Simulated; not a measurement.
A set of 12 reactions (group exchange), with CCSD(T)/CBS values in kJ/mol:

```json
{"reaction": "`C#[C][GaH][SH]` + `OC(F)(F)F` → `[OH][GaH][SH]` + `C#CC(F)(F)F`", "ΔE": "-0.1"}
{"reaction": "`C[CH]1[CH2][GaH]1` + SiH₄ → `[SiH3][CH]1[CH2][GaH]1` + CH₄", "ΔE": "-107.4"}
{"reaction": "`CC(C)[NH][Zr]([Cl])([Cl])[NH]C(C)C` + `CCl` → `CC(C)[NH][Zr]([Cl])([Cl])[Cl]` + `CNC(C)C`", "ΔE": "-82.8"}
{"reaction": "`C[SiH](O)BO` + `OC(F)Cl` → `C[SiH](O)O` + `OBC(F)Cl`", "ΔE": "-195.5"}
{"reaction": "`[CH3][AlH][NH][AlH2]` + `F[C@H]1C[C@@H]1F` → `C[C@@]1(F)C[C@H]1F` + `[AlH2][NH][AlH2]`", "ΔE": "21.9"}
{"reaction": "`CB(F)[SiH2]F` + CH₃NH₂ → `CB(C)F` + `N[SiH2]F`", "ΔE": "-200.6"}
{"reaction": "`[GeH3][SeH]` + CH₃OH → `O[CH2][GeH3]` + H₂Se", "ΔE": "81.7"}
{"reaction": "`[CH3][SnH]([F])[SiH2]F` + `OC(O)(O)O` → `OC(O)(O)[SiH2]F` + `[CH3][SnH]([OH])[F]`", "ΔE": "-12.4"}
{"reaction": "`CCC#CCCCCC` + `CCCCCCCC` → `CCCCCCCCCCC` + `CCC#CCC`", "ΔE": "4.5"}
{"reaction": "`C[Si](F)(F)CO` + `Cl[SiH]1CS1` → `OC[Si]1(Cl)CS1` + `C[SiH](F)F`", "ΔE": "-8.5"}
{"reaction": "`C=C=NB(C)C` + `C#CC=O` → `CB(C)C=O` + `C#CN=C=C`", "ΔE": "172.9"}
{"reaction": "`C[Si](S)(Cl)Cl` + `CCC(C)(C)S` → `S[Si](S)(Cl)Cl` + `CCC(C)(C)C`", "ΔE": "-48.4"}
```

Computed with an electronic-structure code on PBE0-D4/def2-TZVP structures; ΔE is electronic, products minus reactants. CBS: MP2 limit from def2 TZ/QZ plus the TZ coupled-cluster correction, frozen cores. This one scheme is used for every species. DFT in def2-TZVPP. B3LYP here is the variant with VWN-RPA as its local correlation; programs differ in this. Elements past krypton have def2 core potentials. For Ga, Ge, Se, Sn, Zr outer-core shells are correlated without core-valence functions, which leaves a few kJ/mol of doubt a bond. Scalar relativity is left out up to krypton. One conformer a species, not always the lowest.

(1) Give the mean, mean absolute and largest difference (level minus CCSD(T)/CBS, kJ/mol) for: r2SCAN-D4, PBE0-D4, B3LYP-D4, ωB97M-V, PBE0, HF/def2-TZVPP, MP2/def2-TZVPP, SCS-MP2/def2-TZVPP, CCSD(T)/def2-TZVPP, MP2/def2-QZVPP, SCS-MP2/def2-QZVPP, HF/CBS(def2), MP2/CBS(def2), CCSD/CBS(def2). (Best estimate.)

The largest T1 diagnostic in the set is 0.017, for `[SiH3][CH]1[CH2][GaH]1` (customary mark 0.02).

CCSD(T)/CBS is a level of theory with its own doubt, and the functionals carry their triple-zeta basis error, so these figures describe this set and don't rank the functionals.

Results:

(1) Computed: 
```json
{"level": "r2SCAN-D4", "mean": "1.0", "mean absolute": "3.5", "largest": "10.8"}
{"level": "PBE0-D4", "mean": "3.9", "mean absolute": "6.5", "largest": "21.0"}
{"level": "B3LYP-D4", "mean": "-0.3", "mean absolute": "4.3", "largest": "-18.5"}
{"level": "ωB97M-V", "mean": "0.4", "mean absolute": "2.5", "largest": "8.3"}
{"level": "PBE0", "mean": "4.2", "mean absolute": "7.6", "largest": "22.3"}
{"level": "HF/def2-TZVPP", "mean": "4.3", "mean absolute": "10.3", "largest": "-23.8"}
{"level": "MP2/def2-TZVPP", "mean": "1.0", "mean absolute": "4.6", "largest": "21.5"}
{"level": "SCS-MP2/def2-TZVPP", "mean": "1.5", "mean absolute": "3.5", "largest": "21.8"}
{"level": "CCSD(T)/def2-TZVPP", "mean": "2.3", "mean absolute": "2.9", "largest": "10.6"}
{"level": "MP2/def2-QZVPP", "mean": "-0.5", "mean absolute": "4.9", "largest": "15.5"}
{"level": "SCS-MP2/def2-QZVPP", "mean": "0.1", "mean absolute": "4.0", "largest": "17.2"}
{"level": "HF/CBS(def2)", "mean": "3.7", "mean absolute": "10.1", "largest": "-24.7"}
{"level": "MP2/CBS(def2)", "mean": "-1.3", "mean absolute": "5.0", "largest": "-11.6"}
{"level": "CCSD/CBS(def2)", "mean": "0.6", "mean absolute": "2.0", "largest": "7.4"}
```

Wall-clock times of runs on species here (3 to 35 atoms): PBE0-D4/def2-TZVPP single point (48 runs), 0.25 to 31 s each on 2 to 11 threads, plus one NVIDIA H100 GPU for 8 of the runs; r2SCAN-D4/def2-TZVPP single point (48 runs), 0.6 to 39 s each on 2 to 11 threads, plus one NVIDIA H100 GPU for 8 of the runs; wB97M-V/def2-TZVPP single point (48 runs), 0.9 to 79 s each on 2 to 11 threads, plus one NVIDIA H100 GPU for 8 of the runs; MP2/def2-QZVPP single point (41 runs), 3.1 s to 1.9 min each on 2 to 11 threads, plus one NVIDIA H100 GPU for 9 of the runs; PBE0-D4/def2-TZVP relaxation (48 runs), 0.85 s to 4.9 min each on 2 to 11 threads, plus one NVIDIA H100 GPU for 11 of the runs; PBE0-D4/def2-TZVP vibrational analysis (33 runs), 1.7 s to 4.7 min each on 2 to 4 threads, plus one NVIDIA H100 GPU for 3 of the runs. They ran on various AMD EPYC, Arm Neoverse and Intel Xeon processors (where recorded). Some hosts and some GPUs were shared, and the program was a development build.
